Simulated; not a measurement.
Fractional charge and spin in the 6s shell of thorium: the spin-up occupation runs from 0 to 1 and the spin-down occupation from 0 to 1; the fullest corner is Th3+, [Xe] 4f14 5d10 5f(up 0.5, down 0.5) 6p6 6s(up 1, down 1). Calculated with a radial shooting solver on a logarithmic mesh with Libxc functionals: scalar-relativistic Kohn-Sham, SCAN, spin-polarised, spherical densities, finite nucleus; meta-GGA in the generalised Kohn-Sham scheme; Fermi nuclear charge, rms radius of each element as measured or else 0.836 A^(1/3) + 0.57 fm. Energy (eV) above the fullest corner. The planes named below are the two flat planes that join the four corners, with an edge along up + down = one added electron.

down \ up,0,0.25,0.5,0.75,1
0,158.115,135.387,113.469,92.361,72.055
0.25,135.387,113.562,92.536,72.308,52.878
0.5,113.469,92.536,72.393,53.042,34.482
0.75,92.361,72.308,53.042,34.562,16.858
1,72.055,52.878,34.482,16.858,0.000

Corners above the fullest one (they belong to Th4+ and the next ion): (up 1, down 0) 72.055 eV, (up 0, down 1) 72.055 eV, (up 0, down 0) 158.12 eV. With half an added electron in each spin the energy lies 0.338 eV from the planes, and with half an added electron in spin up alone -1.616 eV. The planes are only a guide here: the flat-plane condition holds for ground states with one frontier orbital, while this shell lies below other occupied shells, so the corners above the fullest one are inner-hole states and not the ground states of those ions.

Cost: 15 timed runs behind this took 0.24 to 0.31 s of wall time each (median 0.29 s), on one thread (processor not recorded).
